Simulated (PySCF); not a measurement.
Order these species by their calculated properties.

Species are written as SMILES; each is one conformer at its optimised geometry, gas phase, non-relativistic unless stated. Electronic properties by PySCF.

Dipoles, sizes and rotational constants follow the conformer. The torsions of the flexible species, by atom-mapped SMILES:
- `[O:1]=[c:2]1[cH:3][cH:4][o:5][c:6]([CH:7][OH:8])[cH:9]1`: O5–C6–C7–O8 180°, H–O8–C7–C6 0°
- `[CH2:1]=[CH:2][c:3]1[p:4][cH:5][c:6]([CH3:7])[p-:8]1`: C1–C2–C3–P4 179°
- `[H]/[N:6]=[C:5](\[C:4]=[CH:3]\[O:2][CH3:1])[CH2:7][CH2:8][F:9]`: C1–O2–C3–C4 -176°, C4–C5–C7–C8 88°, C5–C7–C8–F9 -67°
- `[CH3:1][CH2:2][C:3]1[NH:4][O:5][CH:6]=[C:7]1[CH2:8][F:9]`: C1–C2–C3–N4 -85°, C6–C7–C8–F9 -33°
- `[CH2:1]/[C:2]([CH3:3])=[CH:4]/[CH2:5][Cl:6]`: C2–C4–C5–Cl6 -83°
- `[OH:1][C:2]1[CH:3]=[C:4]1[C:5]([F:6])=[C:7]([F:8])[F:9]`: C3–C4–C5–F6 180°, H–O1–C2–C3 180°
- `[CH3:1][CH2:2][C@@H:3]1[N:4][O:5][CH:6]=[C:7]1[CH2:8][F:9]`: C1–C2–C3–N4 -62°, C6–C7–C8–F9 2°
- `[CH3:1][C:2]([CH3:3])=[C:4][CH2:5][Cl:6]`: C2–C4–C5–Cl6 1°
- `[CH3:1][CH:2]([CH3:3])/[C:4]=[CH:5]\[Cl:6]`: C1–C2–C4–C5 -62°

Question: Rank by smallest rotational constant, highest first (GFN2-xTB).
A. `[H]/N=C(\[C]=C\OC)CCF` [radical]
B. `C[C]1CC(Cl)C1` [radical]
C. `O=c1ccoc([CH]O)c1` [radical]
D. `C=Cc1pcc(C)[p-]1`

Answer: B (1.457 GHz), C (0.903 GHz), D (0.816 GHz), A (0.644 GHz).

Question: Rank by isotropic g value, lowest first (unrestricted B3LYP/pcH-1, mean-field spin–orbit at GFN2-xTB geometries).
A. `[C](/C(C)C)=C/Cl` [radical]
B. `O1C=C([C](N1)CC)CF` [radical]
C. `[CH2]/C(C)=C/CCl` [radical]
D. `C[C]1CC(Cl)C1` [radical]
E. `CC[C@@H]1[N]OC=C1CF` [radical]
F. `CC(C)=[C]CCl` [radical]
G. `[H]/N=C(\[C]=C\OC)CCF` [radical]
H. `O[C]1C=C1C(F)=C(F)F` [radical]

Answer: A (2.00168), C (2.00231), D (2.00269), G (2.00310), H (2.00323), B (2.00349), E (2.00434), F (2.00521).

By how much do the two ends of that ranking differ?

By 0.00353, between `CC(C)=[C]CCl` [doublet state] and `CC(C)/[C]=C\Cl` [doublet state].

Timing: 10 timed runs behind this (inputs of 11 to 18 atoms) took 27 s to 2 min of wall time each (median 55 s), on one thread of various AMD EPYC, Arm Neoverse and Intel Xeon processors (where recorded). Some hosts were shared, so the times are rough.
